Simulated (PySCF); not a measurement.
Input and output

[Er(Cp)]2+ (singlet in the valence; each metal's 4f electrons, 11 of them, lie in its core potential, out of spins and levels). PySCF 2.14.0, RKS PBE0, Er lcecp-1-TZVP with ECP57, C def2-TZVP, H def2-TZVP; non-relativistic Hamiltonian with scalar-relativistic core potentials where named; density fitting; no spin-orbit coupling. Purpose: basis and core treatment f-in-core-III/TZVP.

```python
mol = gto.M(atom='''
Er    -0.00000    -0.00000    -0.55688
C      1.21122    -0.00000     1.60195
C      0.37429     1.15194     1.60195
C     -0.97990     0.71194     1.60195
C     -0.97990    -0.71194     1.60195
C      0.37428    -1.15194     1.60195
H      2.30605    -0.00001     1.64396
H      0.71261     2.19318     1.64396
H     -1.86563     1.35547     1.64396
H     -1.86564    -1.35545     1.64396
H      0.71260    -2.19318     1.64396''',
    basis={'Er': 'lcecp-1-TZVP', 'C': 'def2-TZVP', 'H': 'def2-TZVP'},
    ecp={'Er': 'lcecp-1-TZVP'},
    charge=2, spin=0)
mf = dft.RKS(mol, xc='PBE0')
mf.grids.atom_grid = (75, 302)  # f atoms: unpruned, at least (60, 302)
mf = mf.density_fit()  # fitting sets: Er AutoAux, C def2-universal-JKFIT, H def2-universal-JKFIT
mf.conv_tol = 1e-08; mf.max_cycle = 55
mf.kernel(dm0)  # dm0: free metal ions and neutral atoms
mf.nuc_grad_method().kernel()
```

Run from Python with OMP_NUM_THREADS=2; the lines above give its settings. Where DIIS fails, smearing, a level shift and second-order steps follow.
It took 41 s on 2 threads of Intel(R) Xeon(R) Platinum 8259CL CPU @ 2.50GHz (Skylake/Cascade Lake) (shared host).

Where do the frontier levels lie, over both spins?

HOMO -17.08 eV, LUMO -12.22 eV. The 4f levels lie in the core potential and are missing.

What does the SCF print?


```
init E= -228.319304933532
cycle= 1 E= -230.410454095558  delta_E= -2.09  |g|= 1.45  |ddm|= 2.89
cycle= 2 E= -219.160195238119  delta_E= 11.3  |g|= 6.51  |ddm|= 6.68
cycle= 3 E= -230.817549477105  delta_E= -11.7  |g|= 0.799  |ddm|= 6.48
cycle= 4 E= -230.942352242547  delta_E= -0.125  |g|= 0.342  |ddm|= 1.16
...
cycle= 9 E= -230.979555559433  delta_E= -1.71e-07  |g|= 6.2e-05  |ddm|= 0.00126
cycle= 10 E= -230.979555560604  delta_E= -1.17e-09  |g|= 1.44e-05  |ddm|= 0.000131
Extra cycle  E= -230.979555560637  delta_E= -3.26e-11  |g|= 1.19e-05  |ddm|= 4.95e-05
converged SCF energy = -230.979555560637
```

What are the Mulliken charges and spins?


| atom | charge (e) | spin (e) |
| --- | --- | --- |
| Er1 | 1.696 | 0.000 |
| C2 | -0.187 | 0.000 |
| C3 | -0.188 | 0.000 |
| C4 | -0.187 | 0.000 |
| C5 | -0.187 | 0.000 |
| C6 | -0.188 | 0.000 |
| H7 | 0.248 | 0.000 |
| H8 | 0.248 | 0.000 |
| H9 | 0.248 | 0.000 |
| H10 | 0.248 | 0.000 |
| H11 | 0.248 | 0.000 |
The spin of the 4f electrons in the core isn't counted.

What forces act on the atoms (eV/Å)?


```
Er   0.00  0.00  0.07
C    0.09  0.00  0.02
C    0.03  0.09  0.02
C   -0.08  0.06  0.02
C   -0.08 -0.06  0.02
C    0.03 -0.09  0.02
H   -0.35  0.00 -0.03
H   -0.11 -0.34 -0.03
H    0.28 -0.21 -0.03
H    0.28  0.21 -0.03
H   -0.11  0.34 -0.03
```
Forces carry noise of the integration grid, about 0.01 to 0.03 eV/Å.

The geometry was relaxed with PBE0 (Er lcecp-1-SVP with ECP57, C def2-SVP, H def2-SVP).

An lcecp potential fixes the number of 4f electrons, so in runs with it no electron can move into or out of that shell.
